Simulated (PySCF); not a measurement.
C3H8BrGeN.
Geometry (GFN2-xTB, Å), atoms numbered from 1 in this order:
```xyz
14
C3H8BrGeN angstrom
C     -1.2835    0.5847    1.4546
C     -0.7401    0.0991    0.3519
C     -1.3637   -0.9694   -0.4829
Ge     1.0129    0.8233   -0.2608
N      2.4520   -0.2788   -0.3683
Br     0.7756    1.5325   -2.4205
H     -2.2325    0.2317    1.8301
H     -0.8017    1.3626    2.0274
H     -1.5241   -0.6056   -1.4997
H     -2.3185   -1.2879   -0.0692
H     -0.7012   -1.8355   -0.5427
H      1.4640    2.0109    0.5749
H      2.7837   -0.6970    0.4870
H      2.4764   -0.9710   -1.1041
```

The closed-shell ground state was solved at several levels (PySCF, density fitting, gas phase). Relativistic effects, spin–orbit coupling among them, are left out although an element past zinc is present.

```csv
level,basis functions,total energy (Eh),HOMO (eV),LUMO (eV),gap (eV),dipole (D)
wB97X-D/def2-SVPD,223,-4824.4626,-9.33,1.18,10.51,3.01
PBE0/pcSseg-1,190,-4823.7978,-7.34,-0.43,6.91,3.01
```

(1) Estimate the row for B3LYP/pcJ-1 (pcSseg-1 on Br, pcSseg-1 on Ge), a basis of 270 functions; the other rows only guide the guess.

(2) Over all these levels, which gives the widest orbital gap and which the narrowest?

(3) How far do the dipole and the HOMO energy spread over the levels?

Answers

(1) Total energy -4824.6907 Eh, HOMO -7.05 eV, LUMO -0.61 eV, gap 6.44 eV, dipole 2.96 D.

(2) wB97X-D/def2-SVPD (range-separated hybrid) has the widest, 10.51 eV, and B3LYP/pcJ-1 (pcSseg-1 on Br, pcSseg-1 on Ge) (global hybrid, 20 % exact exchange) the narrowest, 6.44 eV. Functional and basis both differ between the two, so the spread mixes both effects.

(3) The dipole runs from 2.96 to 3.01 D (mean 2.99 D) and the HOMO from -9.33 to -7.05 eV.

One conformer stands for the species.

wB97X-D is run here without its empirical dispersion term; that term would change no orbital, density or response property at a fixed geometry.

Time and hardware: 3 timed runs behind this (inputs of 14 atoms) took 31 s to 3 min of wall time each, on one thread of Arm Neoverse N1 (where recorded). Of these: PBE0/pcSseg-1 NMR shielding, 31 s; TDDFT wB97X-D/def2-SVPD, 1.8 min. This isn't a like-for-like benchmark. Some hosts were shared with other jobs.
